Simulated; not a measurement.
Rg, 111 electrons, occupied as [Rn] 5f14 6d10 7s1 (a chosen configuration; the ground configuration is not known). Method: scalar-relativistic Kohn-Sham, PW91, spin-polarised, spherical densities, finite nucleus; open shells are filled with parallel spins first (spin-orbit coupling, left out, can overturn this in heavy ions); Fermi nuclear charge, rms radius 6.05 fm (estimated from 0.836 A^(1/3) + 0.57 fm); computed with a radial shooting solver on a logarithmic mesh with Libxc functionals.

Local quantities along the radius. ELF = 1/(1 + alpha^2) is the electron localisation function; alpha = (tau - tau_W)/tau_unif compares the Pauli kinetic energy density with that of the uniform gas (summed over spins). tau is taken from the large components.

r (bohr),ELF,alpha
0.0004509,1.000,0.01034
0.000616,1.000,0.01253
0.0008416,1.000,0.01567
0.00115,1.000,0.02037
0.001571,0.999,0.02780
0.002146,0.998,0.04041
0.002932,0.996,0.06367
0.004005,0.988,0.1111
0.005471,0.954,0.2184
0.007475,0.815,0.4759
0.01021,0.498,1.004
0.01406,0.334,1.413
0.01921,0.498,1.005
0.02625,0.727,0.6125
0.03586,0.709,0.6409
0.04899,0.414,1.190
0.06692,0.430,1.152
0.09143,0.690,0.6704
0.1249,0.494,1.012
0.1706,0.403,1.217
0.2331,0.702,0.6508
0.3185,0.428,1.157
0.4351,0.438,1.132
0.5944,0.638,0.7538
0.812,0.450,1.106
1.109,0.510,0.9810
1.516,0.541,0.9216
2.07,0.440,1.128
2.829,0.308,1.499
3.864,0.118,2.738
5.279,0.016,7.934
7.212,0.001,42.00

On this mesh the ELF has minima near r = 0.014, 0.057, 0.15, 0.37, 0.95 bohr, which separate the shells, and maxima near 0.031 (0.75), 0.091 (0.69), 0.23 (0.70), 0.59 (0.64), 1.3 (0.55).

The run behind this took 0.51 s (wall time) on one thread (processor not recorded).
